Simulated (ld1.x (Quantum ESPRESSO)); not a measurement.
# Configuration tests for neptunium (Np) (TM)

* Element: neptunium
* Generator: ld1.x (Quantum ESPRESSO) 7.5
* Type: norm-conserving Troullier–Martins (Kleinman–Bylander form)
* Functional: LDA (PZ)
* Relativity: scalar-relativistic
* Frozen core: [Xe] 4f14 5d10
* Valence charge: 15
* Reference configuration: 5f5 6s2 6p6 6d0 7s2 7p0
* Partial waves: 6p (bound): rc 1.90 bohr; 6d (bound, empty): rc 2.95 bohr; 5f (bound): rc 1.00 bohr; 6s (bound): rc 1.40 bohr
* Local potential: the s channel
* Core correction: a·sin(br)/r model core, default radius (core density twice the valence density)

Occupied shells without a wave of their own: 7s. They enter only through the test configuration that unscreens the potential, and ld1.x also counts them in the model core charge.

Energies are relative to the spin-unpolarised reference configuration 5f5 6s2 6p6 6d0 7s2 7p0; without spin polarisation the order of configurations can differ from experiment. Spin-polarised rows fill each open shell by Hund’s rule, majority spin first. Not all tests gave a result: 1 of 9 tests not solved or not reliable. The frozen-core shift is the all-electron ΔE with the core orbitals held at their reference shape minus the fully relaxed ΔE.

ld1.x takes every shell without a wave as core, so the model core holds the 7s electrons as well and exchange and correlation see them twice. This cancels in the reference configuration, but the file is broken for other ones, and its errors say nothing about a proper core correction.

```tsv
valence configuration	charge	ΔE all-electron (eV)	error AE − PS (meV)	frozen-core shift (meV)
5f4 6s2 6p6 6d1 7s2 7p0	0	0.958	-13	-20
5f4 6s2 6p6 6d1 7s1 7p0	+1	8.006	-179	-17
5f4 6s2 6p6 6d1 7s0 7p0	+2	20.562	-658	-12
5f5 6s2 6p6 6d0 7s1 7p0	+1	6.506	-194	+6.7
5f4 6s2 6p6 6d1.5 7s1.5 7p0	0	2.007	-66	-17
5f3 6s2 6p6 6d0 7s0 7p0	+4	73.586	-1499	+100
5f5 6s2 6p6 6d0 7s2 7p0 (spin-polarised)	0	-2.702	+210	+19
5f4 6s2 6p6 6d1 7s2 7p0 (spin-polarised)	0	-1.305	+160	-10.0
```

Levels in the configuration 5f5 6s2 6p6 6d0 7s2 7p0 (spin-polarised):

| level | all-electron (eV) | pseudo (eV) |
| --- | --- | --- |
| 5f up | -2.220 | -2.232 |
| 6s up | -48.175 | -48.214 |
| 6p up | -22.616 | -22.645 |
| 7s up | -4.143 | -4.190 |
| 6s down | -45.834 | -45.697 |
| 6p down | -20.782 | -20.700 |
| 7s down | -3.774 | -3.839 |

These tests converged, but a pseudo level misses the all-electron one widely, so the file describes the atom poorly there or has found another state: 5f4 6s2 6p6 6d1 7s0 7p0: empty 7p by 5.1 eV; 5f5 6s2 6p6 6d0 7s1 7p0: empty 7p by 3.6 eV. A variational frozen-core shift is positive and of second order in the change. This column holds negative values, so the frozen-core run of ld1.x carries numerical noise or an error of first order here, and the column gives no more than the rough size of the effect.

Run time: the calculation behind this needed 7.9 s of wall time on one thread (processor not recorded).
